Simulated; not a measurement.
Species: C₂N, charge 0, multiplicity 2. SMILES: [C][C][N]
Coordinates optimised at B3LYP-D3(BJ)/def2-TZVP:
```
C
N 1 1.1790
C 1 1.3674 2 180.00
```
Charge 0, spin multiplicity 2.

Quantity: vertical electron affinity (to the triplet state of charge -1; a negative value means that the extra electron is unbound and the number depends on the basis; each state is the SCF solution reached for its spin; the UHF <S^2> is 2.21 for the triplet (pure: 2.00) and 1.32 for the doublet (pure: 0.75); for the doublet T1 is 0.079), in eV. Conventions: valence correlation only, UHF/UKS for unpaired electrons, spin-orbit terms neglected. No relativistic terms. Anions need diffuse functions: plain sets have none, and the def2-D sets add few, on some elements no p functions. 

```
level                 program  vertical electron affinity (eV)
--------------------  -------  -------------------------------
SVWN5/def2-TZVPD      unnamed                             3.03
PBE/def2-TZVPD        unnamed                             2.81
r2SCAN/def2-TZVPD     unnamed                             2.96
B3LYP/def2-TZVPD      unnamed                             2.85
PBE0/def2-TZVPD       unnamed                             2.92
BHLYP/def2-TZVPD      unnamed                              ___
CAM-B3LYP/def2-TZVPD  unnamed                             2.93
wB97M-V/def2-TZVPD    unnamed                              ___
wB97X-V/def2-TZVPD    unnamed                             2.81
wB97X/def2-TZVPD      unnamed                             2.92
CCSD/aug-cc-pVDZ      unnamed                              ___
CCSD/aug-cc-pVTZ      unnamed                              ___
CCSD(T)/aug-cc-pVDZ   unnamed                             2.59
CCSD(T)/aug-cc-pVTZ   unnamed                             2.71
```

Q: Complete the blanks.

A: 
- BHLYP/def2-TZVPD, vertical electron affinity (eV): 2.80
- wB97M-V/def2-TZVPD, vertical electron affinity (eV): 2.78
- CCSD/aug-cc-pVDZ, vertical electron affinity (eV): 2.62
- CCSD/aug-cc-pVTZ, vertical electron affinity (eV): 2.73
